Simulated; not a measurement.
`BC1BOCO1` + `N=C(O)[SiH3]` → `B/N=C(/O)[SiH3]` + `B1COCO1`  (ligand exchange at a B–C bond)

Program: an electronic-structure code. Geometries: PBE0-D4/def2-TZVP. ΔE: electronic, gas phase. CBS: MP2 limit from def2 TZ/QZ plus the TZ coupled-cluster correction, frozen cores. DFT in def2-TZVPP. Each species was taken in one conformer, which may not be the lowest.

```csv
level,ΔE (kJ/mol)
r2SCAN-D4,-96.9
r2SCAN,-97.1
PBE0,-96.4
MP2/def2-TZVPP,-92.2
HF/def2-QZVPP,-87.5
HF/CBS(def2),-87.4
MP2/CBS(def2),-91.5
CCSD/CBS(def2),-88.1
```

Question: What does CCSD(T)/CBS give? (Best estimate.)

Answer: The calculation gave: -89.0 kJ/mol. The listed levels differ from it by -7.9, -8.1, -7.4, -3.2, 1.5, 1.6, -2.5, 0.9 kJ/mol.

Largest T1 diagnostic among the species: 0.015.

From PBE to PBE0 (25 % exact exchange), in def2-TZVPP and without D4, ΔE moves by +4.4 kJ/mol.

CCSD(T)/CBS has its own doubt, a few kJ/mol and more with outer-core shells, so smaller differences from it don't rank the levels.

Wall-clock times of runs on species here: PBE0-D4/def2-TZVP vibrational analysis (3 runs), 68 s to 2.2 min each. They ran on 2 to 4 threads of various Arm Neoverse and Intel Xeon processors. Shared hosts; development build.
